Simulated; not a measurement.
Breaking the Si1–Cl2 bond in SiCl (multiplicity 2 held). Energies count from the point at 2.084 Å.


```csv
level,energy at R = 8.335 Å (kcal/mol),cost
RO-HF/cc-pV(D+d)Z,151.15,-
U-HF/cc-pV(D+d)Z,67.29,-
RO-MP2/cc-pV(D+d)Z,116.54,-
RO-SCS-MP2/cc-pV(D+d)Z,107.08,-
U-SCS-MP2/cc-pV(D+d)Z,88.60,-
RO-CCSD/cc-pV(D+d)Z,85.38,-
U-CCSD/cc-pV(D+d)Z,85.45,-
RO-CCSDT/cc-pV(D+d)Z,88.54,-
RO-CCSDT(Q)/cc-pV(D+d)Z,79.93,-
"CASSCF(11,8)/cc-pV(D+d)Z",81.34,-
"SC-NEVPT2 on CASSCF(11,8)/cc-pV(D+d)Z",91.69,-
"FIC-NEVPT4(SD) on CASSCF(11,8)/cc-pV(D+d)Z",88.23,×1
"FIC-MRCISD on CASSCF(11,8)/cc-pV(D+d)Z",87.41,-
"FIC-MRCISD+Q on CASSCF(11,8)/cc-pV(D+d)Z",87.64,×1
```

The rows run from 67.29 (U-HF/cc-pV(D+d)Z) to 151.15 kcal/mol (RO-HF/cc-pV(D+d)Z). Restricted coupled cluster can end too high or turn over on a bond stretched this far: here RO-CCSDT(Q) falls to 79.93 kcal/mol, against 88.54 for RO-CCSDT and 87.64 for FIC-MRCISD+Q, which is a failure of the perturbative correction on a restricted determinant and not the bond's true energy.

R- and RO- levels are restricted; in cc, def2 and unpolarised 6-31G sets they are followed outwards from rest. Unrestricted levels (U-) break spin symmetry where that is lower. Active spaces are followed from rest. Curves can end on different states.

Correlated levels freeze the cores.

Doubts at one or more of the structures used: a restricted determinant that unrestricted orbitals would lower (RO-HF/cc-pV(D+d)Z, RO-MP2/cc-pV(D+d)Z, RO-SCS-MP2/cc-pV(D+d)Z, RO-CCSD/cc-pV(D+d)Z, RO-CCSDT/cc-pV(D+d)Z, RO-CCSDT(Q)/cc-pV(D+d)Z); a spin-contaminated determinant (U-HF/cc-pV(D+d)Z, U-SCS-MP2/cc-pV(D+d)Z, U-CCSD/cc-pV(D+d)Z); other coupled-cluster roots lie near (RO-CCSD/cc-pV(D+d)Z, RO-CCSDT/cc-pV(D+d)Z, RO-CCSDT(Q)/cc-pV(D+d)Z); T1 above 0.05 (RO-CCSD/cc-pV(D+d)Z, RO-CCSDT/cc-pV(D+d)Z, RO-CCSDT(Q)/cc-pV(D+d)Z); the program's own flag: passed over end (SC-NEVPT2 on CASSCF(11,8)/cc-pV(D+d)Z).

Programs: an electronic-structure code (Gaussian orbitals). Values without a source in brackets are computed.

Costs are rough ratios of core time to FIC-NEVPT4(SD) on CASSCF(11,8)/cc-pV(D+d)Z (about 13 s over the structures, on one shared machine); a dash marks a level with no comparable run of its own.

The program is an electronic-structure code.
